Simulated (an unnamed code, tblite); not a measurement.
Removing an electron: [closo-2-CB4 (H on C)]- (CH₅B₄⁻). The state is a singlet with charge -1. Geometry: B3LYP-D4/def2-SVPD. The unnamed code, gas phase; energy differences of separate SCF runs; the oxidised species was run as a doublet alone.

```xyz
10

C    -0.7509   -0.2013    0.3926
B     0.9601   -0.1917    0.4547
B    -0.0119    1.1622    0.5360
B     0.0418   -1.1544   -0.5518
B     0.0375    0.4588   -0.9765
H    -1.6949   -0.4559    0.8855
H     1.9081   -0.4875    1.1343
H    -0.2220    2.1811    1.1346
H    -0.1203   -2.2730   -0.9556
H    -0.1474    0.9618   -2.0539
```

The xTB rows come from tblite.

```tsv
level	−HOMO (eV)	vertical IE (eV)	−LUMO (eV)	HOMO–LUMO gap (eV)	remarks
GFN1-xTB	4.06	7.17	0.04	4.02	–
GFN2-xTB	1.78	5.26	-2.15	3.93	–
PBE-D4/def2-TZVPD	-0.08	2.78	-3.26	3.18	HOMO above zero (-1 singlet)
```

Task: Estimate the rows for r2SCAN-D4/def2-TZVPD, PBE0-D4/def2-TZVPD.

Result: 
```
               level  −HOMO (eV)  vertical IE (eV)  −LUMO (eV)  HOMO–LUMO gap (eV)
r2SCAN-D4/def2-TZVPD        0.01              2.63       -3.80                3.81
  PBE0-D4/def2-TZVPD        0.83              2.72       -3.62                4.45
```

  A HOMO above zero means that the electron is unbound at that level or that self-interaction error raises the level; the energy of removing that electron tells which. Raw xTB energy differences between charge states are shifted by several eV; the methods need an empirical correction for them.

Cost (inputs of 10 atoms): wall time on Intel Xeon Platinum 8488C. For example: r2SCAN-D4/def2-TZVPD single point in the unnamed code (2 runs), 2.8 to 4.7 s each on 4 threads. The times give a sense of scale. The hosts were shared, so the times are rough. The unnamed code was a development build.
